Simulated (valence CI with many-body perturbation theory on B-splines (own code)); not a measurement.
# No XL: key properties

Level of theory: configuration interaction combined with many-body perturbation theory (CI+MBPT): three valence electrons over a frozen Dirac-Fock core [Kr] 4d10 4f14, radial functions for each j: 11 s, 11 p, 10 d, 8 f, 5 g, 2 h, with the one-electron correlation potential Σ1, the two-electron term Σ2, the three-electron term Σ3, Breit, model QED; selected CI, second order for the rest, scaled by the run's own slope (own B-spline code, finite nucleus).

No measured spectrum was set against this ion. As an estimate, large intervals hold to a few tenths of a per cent, small ones and those within an open d or f shell to about a per cent. The list stops below the first excitations out of the core.

Levels are named by their leading jj configuration (3d3/2^4 stands for four electrons in 3d with j = 3/2), which in mixed levels can hold well under half, so a name can repeat and another be missing.

Rates and lifetimes use the calculated energies. Strong lines usually hold to 10 to 20 %, long lifetimes can be off by a factor of two.

(1) What is the ground level?

(2) How well does LS coupling describe the low levels?

(3) Where does the other parity begin?

(4) What is the ionisation energy?

(5) Among levels below 2254200 cm⁻¹, which E1 lines absorb most strongly from the ground level?

Answers

(1) (5s^2 5p1/2) J=1/2, composition 100 % 5s2.5p 2P°, g = 0.660.

(2) Among the lowest 7 levels the leading LS term, summed over configurations, holds 76 % on average. For single configurations the figures are 76 % in LS and 99 % in jj coupling. Terms mix most in the J = 1/2 level at 721350 cm⁻¹, where the leading one holds 51 %.

(3) At (5s 5p1/2^2) J=1/2, 721350 cm⁻¹.

(4) 1567.3 eV; NIST lists 1550 ± 80 eV (theoretical).

(5) to (5s 5p1/2 5p3/2) J=3/2 at 5.200 nm, f = 0.825; to (5s 5p1/2 5p3/2) J=1/2 at 5.184 nm, f = 0.636; to (5s 5p1/2^2) J=1/2 at 13.86 nm, f = 0.129.

Timing: the calculation behind this took 1.9 min on one thread of Arm Neoverse V1. The host was shared with other jobs, which can slow a run.
